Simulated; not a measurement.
Consider the cleavage of the Ge–Si bond: `N=C=C[SiH2][GeH3]` + `CCO` → `CC[O][GeH3]` + `N=C=C[SiH3]`.

Gas-phase electronic energies from the program, PBE0-D4/def2-TZVP geometries. CCSD(T)/CBS is the MP2 limit (def2-TZVPP, def2-QZVPP) plus CCSD(T) − MP2 in def2-TZVPP, frozen cores. For Ge outer-core shells are correlated without core-valence functions, which leaves a few kJ/mol of doubt a bond. Scalar relativity is left out up to krypton. One conformer a species, not always the lowest.

```csv
level,ΔE (eV)
HF/def2-TZVPP,-0.28
SCS-MP2/def2-TZVPP,-0.20
```

**Question.** What does CCSD(T)/CBS give? (Estimate.)

**Answer.** The calculation gave: -0.06 eV. The listed levels differ from it by -0.22, -0.14 eV.

Largest T1 diagnostic among the species: 0.015.

In def2-TZVPP, CCSD(T) changes the Hartree–Fock value by +0.18 eV (the triples alone add +0.01 eV) and MP2 changes it by +0.14 eV.

CCSD(T)/CBS has its own doubt, a few kJ/mol and more with outer-core shells, so smaller differences from it don't rank the levels.

Wall times of runs on species here (9 to 12 atoms): PBE0-D4/def2-TZVPP single point (4 runs), 2.2 to 4.2 s each; CCSD(T)/def2-TZVPP single point (4 runs), 30 s to 6.1 min each. They ran on 2 to 4 threads of Arm Neoverse V1 or Arm Neoverse V2 (where recorded). Some hosts were shared, so the times are rough. The program was a development build.
